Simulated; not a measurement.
Results of a calculation; reference values are marked as such.
All-electron atom: Ra51+ in [Ar] 3d10 4s2 4p4 4d1 4f2 (not the ground configuration). Code: a radial shooting solver on a logarithmic mesh with Libxc functionals. Model: scalar-relativistic Kohn-Sham, PBE, spin-polarised, spherical densities, finite nucleus; open shells are filled with parallel spins first (spin-orbit coupling, left out, can overturn this in heavy ions); Fermi nuclear charge, rms radius 5.7211 fm. Some entries of the table are withheld. Estimate them.

orbital,occ.,eigenvalue (hartree),<r^2> (bohr^2)
1s up,1,-3926.119,0.0002963
1s down,1,-3926.022,0.0002963
2s up,1,-802.0960,0.004442
2s down,1,-801.9827,0.004441
2p up,3,-691.8682,0.003882
2p down,3,-691.7365,0.003882
3s up,1,-269.1054,0.02781
3s down,1,-268.8409,0.02777
3p up,3,-237.8951,0.02909
3p down,3,-237.6098,0.02903
3d up,5,-209.7992,0.02387
3d down,5,-209.5432,0.02381
4s up,1,(1),0.1103
4s down,1,(2),0.1104
4p up,3,-114.7928,0.1201
4p down,1,-114.0075,0.1205
4d up,1,-103.6353,(3)
4d down,0,-102.8716,(4)
4f up,2,(5),0.09896
4f down,0,(6),0.09887

Answer. 
(1) 4s up eigenvalue (hartree): -126.3282
(2) 4s down eigenvalue (hartree): -125.5250
(3) 4d up <r^2> (bohr^2): 0.1191
(4) 4d down <r^2> (bohr^2): 0.1195
(5) 4f up eigenvalue (hartree): -93.52193
(6) 4f down eigenvalue (hartree): -92.82098

Run time: the calculation behind this took 0.26 s of wall time on one thread (processor not recorded).
